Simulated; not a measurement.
The gradient vanishes at this geometry of GeSe3.

```xyz
4

Se    -1.1097     0.2731     0.0000
Se     1.9921    -0.7952     0.0000
Se    -0.9611     2.4947     0.0000
Ge     0.0927    -1.9806     0.0000
```
Charge 0, spin multiplicity 1.

Problem. A frequency calculation with PBE-D3(BJ)/def2-TZVP, restricted as run follows. What does it show?

Solution. First-order saddle, 80i cm⁻¹. Harmonic wavenumbers (cm⁻¹): 80i, 29, 64, 141, 334, 346. The lowest imaginary mode moves mainly Se1, Ge4, Se3. Stepping along it and relaxing lowers the energy by 160.0 kJ/mol: the atoms rearrange to a network that is three-dimensional, 5 bonds (1 Ge with 3 neighbours, 2 Se with 2 neighbours, 1 Se with 3 neighbours), and the point group is then Cs (minimum). The finite-difference Hessian keeps the D3 coordination weights fixed. Another start of this set ends 8.14 kJ/mol lower than the final point ([Ge]1[Se][Se][Se]1; C2v). The multiplicity was held at 1; other spin states were not compared, and one may lie lower.
